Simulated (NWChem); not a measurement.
# GaH2OF3; SMILES of its parts O.[F][Ga]([F])[F]

```xyz
7

Ga    -0.1425    -0.1702     0.0000
F     -0.7946     0.4613     1.4994
F      0.5482    -1.7665     0.0000
F     -0.7946     0.4613    -1.4994
O      1.4012     1.1739     0.0000
H      1.2882     1.7399    -0.7792
H      1.2882     1.7399     0.7792
```
Atoms are numbered in this order, from 1.

Coordinates come from a PBE0/def2-SVP optimisation.

Symmetry labels are those of Cs in the frame above (b1 and b2, or b-type labels, depend on it).

Question: List the 4 lowest vertical singlet excitations from B3LYP/6-31G* (spherical d), full TDDFT (NWChem).

Answer: 
```tsv
state	energy (eV)	oscillator strength	symmetry	leading excitation (squared amplitude)
S1	7.37	0.001	a"	HOMO → LUMO (0.96)
S2	7.51	0.004	a'	HOMO−1 → LUMO (0.89)
S3	7.60	0.011	a"	HOMO−4 → LUMO (0.51)
S4	7.70	0.051	a"	HOMO−2 → LUMO (0.49)
```
